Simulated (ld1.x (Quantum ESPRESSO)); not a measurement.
**Pseudopotential generation for Re: ultrasoft, PBEsol, fully relativistic.**

| Quantity | Value |
| --- | --- |
| Element | rhenium |
| Generator | ld1.x (Quantum ESPRESSO) 7.5 |
| Type | ultrasoft |
| Functional | PBEsol |
| Relativity | fully relativistic |
| Frozen core | [Xe] 4f14 |
| Valence charge | 7 |
| Reference configuration | 5d5 6s2 6p0 |
| Partial waves | 6s (bound): rcut 2.25, rcutus 2.40 bohr; 6s channel at 0.05 Ry: rcut 2.25, rcutus 2.40 bohr; 6p (bound, empty): rcut 3.50, rcutus 4.35 bohr; 6p channel at 5.15 Ry: rcut 3.50, rcutus 4.35 bohr; 5d (bound): rcut 2.30, rcutus 2.65 bohr; 5d channel at 0.3 Ry: rcut 2.30, rcutus 2.65 bohr |
| Local potential | all-electron potential smoothed inside 4.05 bohr (lloc = -1) |
| Core correction | none |
| Augmentation charge | PSQ, radius 1.85 bohr |

Open shells are filled in proportion to 2j + 1 (rel_dist='average').

All-electron outer shells of the reference configuration (PBEsol, scalar-relativistic, ld1.x):

| shell | level (eV) | outermost node (bohr) | outermost maximum (bohr) |
| --- | --- | --- | --- |
| 5p | -47.03 | 0.56 | 1.06 |
| 4f | -42.34 | – | 0.41 |
| 6s | -5.98 | 1.24 | 2.57 |
| 5d | -5.40 | 0.62 | 1.43 |
| 6p | -1.29 | 1.48 | 3.61 |

Task: Is a potential produced?

Result: No. ld1.x (Quantum ESPRESSO) 7.5 stopped with "chargeps: negative rho": the spherical valence density built from the smooth waves and the augmentation charge turned negative at some radius.

Timing: the run behind this lasted 0.26 s of wall time on one thread (processor not recorded).
